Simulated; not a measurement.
# Worked example: CH2BrF + GeH2(CH3)(GeH3) → CH3Br + GeH(CH3)(GeH3)F

Species: CH2BrF (bromofluoromethane) `FCBr`, singlet; GeH2(CH3)(GeH3), singlet; CH3Br (bromomethane) `CBr`, singlet; GeH(CH3)(GeH3)F, singlet. The partners trade F for H: C–F and Ge–H bonds give way to C–H and Ge–F.

Shapes, held fixed at every level: PBE0-D4/def2-TZVP. Programs: an electronic-structure code. Electronic energies: no zero-point or thermal term.

At CCSD(T)/def2-TZVPP; 1 Eh = 2625.50 kJ/mol:

```
        species   energy (Eh)
         CH2BrF  -2711.672087
GeH2(CH3)(GeH3)  -4194.055639
          CH3Br  -2612.542543
GeH(CH3)(GeH3)F  -4293.242196
```

**Question.** Work out ΔE of the reaction at this level.

**Answer.** 
1. Products less reactants: (-2612.542543) + (-4293.242196) − [(-2711.672087) + (-4194.055639)] = -0.057013 Eh = -149.7 kJ/mol.

Other levels give -157.4 (HF/def2-TZVPP) to -138.8 kJ/mol (PBE-D4/def2-TZVPP). No measured value is set beside it here. Relativity is left out for Br, Ge. Outer-core shells of Br, Ge are correlated in most correlated rows, in sets that cover them unevenly.

Cost: 23 timed runs behind this (inputs of 5 to 11 atoms) needed 0.8 s to 3.4 min of wall time each (median 4.7 s), on 2 to 4 threads of AMD EPYC 7R13 (where recorded), plus one NVIDIA H100 GPU for one of the runs. Some hosts and some GPUs were shared, and the program was a development build.
